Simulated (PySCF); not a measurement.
Ligand exchange on a metal centre used in film growth or etching (Ta OH-CH3). Gas-phase values, no solvent. One relaxed conformer stands for each flexible species; it need not be the lowest.

The LUMO from two functionals at the same geometries (TPSS-D3(BJ)/def2-SVP), both in PySCF: PBE-D3(BJ)/def2-TZVP and B3LYP-D3(BJ)/def2-TZVP. B3LYP has the VWN-RPA correlation part, as in Gaussian. 

| species | B3LYP-D3(BJ)/def2-TZVP (eV) |
|---|---|
| 0 of 5 OH replaced by CH3 | -1.19 |
| 2 of 5 OH replaced by CH3 | -0.81 |
| 3 of 5 OH replaced by CH3 ([Ta(OH)2(CH3)3]) | -1.26 |
| 4 of 5 OH replaced by CH3 ([Ta(OH)(CH3)4]) | -1.90 |

Task: What does PBE-D3(BJ)/def2-TZVP give for each?

Result: 
- 0 of 5 OH replaced by CH3: -1.77
- 2 of 5 OH replaced by CH3: -1.47
- 3 of 5 OH replaced by CH3 ([Ta(OH)2(CH3)3]): -1.96
- 4 of 5 OH replaced by CH3 ([Ta(OH)(CH3)4]): -2.65
Over these rows, drawn at random from the members with no instability flagged (it was tested for open shells, ions and some series alone), PBE minus B3LYP-D3(BJ): mean -0.67 eV, from -0.74 eV to -0.58 eV.
